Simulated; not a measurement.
Species: C₂H₂BCl₂ (charge 0, doublet). It need not be the lowest isomer of its formula. 
Geometry from a B3LYP-D3(BJ)/def2-TZVP optimisation:
```xyz
7

C     -2.6300    -0.5746     0.4765
C     -1.3875    -0.3032     0.2514
B      0.0376     0.0082    -0.0068
Cl     0.4979     1.5792    -0.6602
Cl     1.2837    -1.1899     0.3374
H     -3.1018    -0.3631     1.4353
H     -3.2674    -1.0285    -0.2812
```
Charge 0, spin multiplicity 2.

Basis-set convergence of Hartree-Fock and CCSD correlation energies (hartree) with the program. Valence correlation only, unless marked. UHF or UKS for open shells. Spin-orbit coupling is left out. Non-relativistic.

The UHF reference is spin-contaminated (<S^2> 0.14 over the pure value in the largest basis). 

| basis | functions | E(HF) | E(corr, CCSD) |
|---|---|---|---|
| cc-pV(D+d)Z | 98 | -1020.62820 | -0.63651 |
| cc-pV(T+d)Z | 196 | -1020.68200 | -0.80591 |
| cc-pV(Q+d)Z | 353 | -1020.69515 | -0.86177 |

Extrapolating the two largest sets (X = 3 and 4) as X^-3: E(corr) = (64·(-0.86177) - 27·(-0.80591))/37 = -0.9025 Eh, an estimate of the basis-set limit. The largest set recovers 95.5 % of it, the smallest 70.5 %.
